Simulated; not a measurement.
Redistribution: C2HBr2F + C2H3Br → C2H2BrF + C2H2Br2

Species: C2HBr2F `F/C(Br)=C/Br`, singlet; C2H3Br (vinyl bromide) `C=CBr`, singlet; C2H2BrF `C=C(F)Br`, singlet; C2H2Br2 `Br/C=C\Br`, singlet. The partners trade Br for H; both sit on C, so the bond types are kept.

Shapes, held fixed at every level: PBE0-D4/def2-TZVP. Programs: an electronic-structure code. Electronic energies: no zero-point or thermal term.

Q: Estimate ΔE of this reaction.

A: The highest level, CCSD(T)/def2-TZVPP, gives ΔE = -12.4 kJ/mol; the levels span -13.5 to -12.1. The column of differences is taken from that level and isn't an error. No measured value is set beside it here. Relativity is left out for Br. Outer-core shells of Br are correlated, in sets that cover them unevenly. Core time is wall time times threads, on shared x86 and Arm servers, and rough.

```tsv
level	kind	ΔE (kJ/mol)	less CCSD(T)/def2-TZVPP	core time (sum over the molecules)
PBE-D4/def2-TZVPP	GGA	-13.5	-1.1	24 s
B3LYP-D4/def2-TZVPP	global hybrid	-12.9	-0.5	46 s
PBE0-D4/def2-TZVPP	global hybrid	-13.3	-0.9	33 s
wB97X-V/def2-TZVPP	range-separated hybrid	-12.1	+0.3	82 s
B2PLYP/def2-TZVPP	double hybrid	-13.2	-0.8	64 s
CCSD/def2-TZVPP	coupled cluster or CI	-12.4	0.0	–
CCSD(T)/def2-TZVPP	coupled cluster or CI	-12.4	0.0	9.2 min
```

Cost: 26 timed runs behind this (inputs of 6 atoms) needed 0.9 s to 2.6 min of wall time each (median 5.1 s), on 2 to 4 threads of AMD EPYC 7R13 or Arm Neoverse V2 (where recorded), plus one NVIDIA H100 GPU for 2 of the runs. Some hosts and some GPUs were shared, so the times are rough. The program was a development build.
